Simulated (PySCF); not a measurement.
BGeH9O2Si2.
SMILES: `OB(O)[SiH2][SiH2][GeH3]`

Torsions of this conformer, `[OH:1][B:2]([OH:3])[SiH2:4][SiH2:5][GeH3:6]`: O1–B2–Si4–Si5 -179°, B2–Si4–Si5–Ge6 -5°, H–O1–B2–O3 0°, H–O3–B2–O1 0°.

The closed-shell ground state was solved at several levels (PySCF, density fitting, gas phase). The structure is a single PBE0-D3(BJ)/def2-SVP conformer in the gas phase; no vibrational or solvent corrections. Relativistic effects, spin–orbit coupling among them, are left out although an element past zinc is present.

```
          level  basis functions  HOMO (eV)  LUMO (eV)  gap (eV)  dipole (D)
B3LYP/def2-SVPD              224      -7.42      -0.85      6.57        3.52
    HF/pcSseg-1              185     -10.08       2.83     12.91        3.88
```

(1) Estimate the row for PBE0/pcSseg-1, a basis of 185 functions; the other rows only guide the guess.

(2) Over all these levels, which gives the widest orbital gap and which the narrowest?

(3) How far do the dipole and the HOMO energy spread over the levels?

## Answers

(1) HOMO -7.69 eV, LUMO -0.41 eV, gap 7.28 eV, dipole 3.83 D.

(2) HF/pcSseg-1 (Hartree–Fock, all exact exchange) has the widest, 12.91 eV, and B3LYP/def2-SVPD (global hybrid, 20 % exact exchange) the narrowest, 6.57 eV. Functional and basis both differ between the two, so the spread mixes both effects. The HOMO need not be the same orbital at Hartree–Fock and at DFT levels.

(3) The dipole runs from 3.52 to 3.88 D (mean 3.74 D) and the HOMO from -10.08 to -7.42 eV.

Wall-clock times with 15 atoms in the input: HF/pcSseg-1 NMR shielding, 29 s; PBE0/pcSseg-1 NMR shielding, 52 s; TDDFT B3LYP/def2-SVPD, 6 min. They ran on one thread of Arm Neoverse N1. The times give a sense of scale, and aren't a controlled comparison. The hosts were shared, so the times are rough.
